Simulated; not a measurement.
Ideal-gas functions of CH3FSeSi (`FC1[SiH2][Se]1`) at 600 K and 1 bar, from a frequency run at PBE0-D4/def2-TZVP.

Molar mass 141.08 g/mol, point group C1 (symmetry number 1), electronic degeneracy 1, moments of inertia 104.117, 162.482, 247.019 u Å². Harmonic wavenumbers (cm⁻¹, unscaled): 248, 289, 420, 531, 543, 566, 670, 762, 941, 958, 1120, 1315, 2245, 2271, 3165.

Use S(trans) = R[1.5 ln M + 2.5 ln T − 1.1517]; rotational temperatures θ = 24.2544 K / I; S(rot) = R[ln(√π/σ · √(T³/θAθBθC)) + 1.5]; for each mode x = 1.438777 ν̃/T, S = R[x/(eˣ − 1) − ln(1 − e⁻ˣ)] and H = RT x/(eˣ − 1); 1 cm⁻¹ = 0.0119627 kJ/mol; R = 8.31446 J/(mol·K).

Task: By hand: the entropy, in J/(mol·K).

Result: Translation 185.1. Rotation: θ = 0.233, 0.1493, 0.0982 K, giving 120.6. Vibration, mode by mode: 12.76, 11.53, 8.60, 6.85, 6.68, 6.38, 5.21, 4.37, 3.11, 3.02, 2.22, 1.53, 0.24, 0.23, 0.04, in all 72.8. Electronic 0.0. Sum 378.5 J/(mol·K).

Task: By hand: H − E and G − E in kJ/mol, counted from the electronic energy.

Result: Zero-point energy ½ × 16044 × 0.0119627 = 96.0; thermal vibration 25.5; translation, rotation and pV give 4 RT = 20.0. H − E = 141.5 kJ/mol, and G − E = 141.5 − 600 × 378.5/1000 = -85.6 kJ/mol.

Vibration gives 19 % of the entropy. The sum counts one conformer and one mirror image; others add a mixing term.

Wall times of runs on this molecule (7 atoms): PBE0-D4/def2-TZVP relaxation, 25 s; PBE0-D4/def2-TZVP vibrational analysis, 1.7 min. They ran on 2 threads of AMD EPYC 7B13. The hosts were shared with other jobs. The program was a development build.
